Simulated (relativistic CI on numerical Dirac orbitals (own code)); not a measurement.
Method of calculation: Dirac-Coulomb-Breit CI, separate exchange-only KLI orbitals for each configuration, model QED (radiative potential, 1s self-energy scaled to tabulated hydrogen-like ionisation energies up to Z = 110 and extrapolated), unscaled Slater integrals (own radial code, finite nucleus).

The strongest absorption lines from the ground level of an ion, among the configurations computed and to levels below about 5490 eV (vacuum wavelength in Å, gf): 3.9354 (0.11), 5.6842 (0.05), 6.2268 (0.16), 6.3972 (1.5), 7.4166 (0.8), 18.606 (2.6), 24.047 (0.77), 29.987 (0.0069).

Question: Which ion is it?
A. Og70+
B. Og72+
C. Cn66+
D. Og74+

Answer: B. Og72+ has 46 electrons and the ground level 4s2 4p6 4d10 1S_0; the strongest line goes to 4s2 4p6 4d9 4f 1P°_1. The pattern of lines fixes the number of electrons, and along that sequence the line energies rise steadily with the charge (about as its square where n changes within one kind of shell, about linearly where n is kept but much faster in heavy ions where fine structure, which grows about as Z⁴, sets the gap, and irregularly where shells cross), which fixes Z. Configurations outside the model, such as inner-shell arrays, can give stronger lines. At this charge energies of transitions that change n are usually good to better than 1 %, and those within a shell (Δn = 0) to a few per cent.

LS names give the leading component of a level, which can be under half, so a name can repeat, a term be missing and a line seem to break the LS rules.

Timing: the run behind this needed 3.2 s (wall time) on one thread of Arm Neoverse N1. The host was shared, so the time is rough.
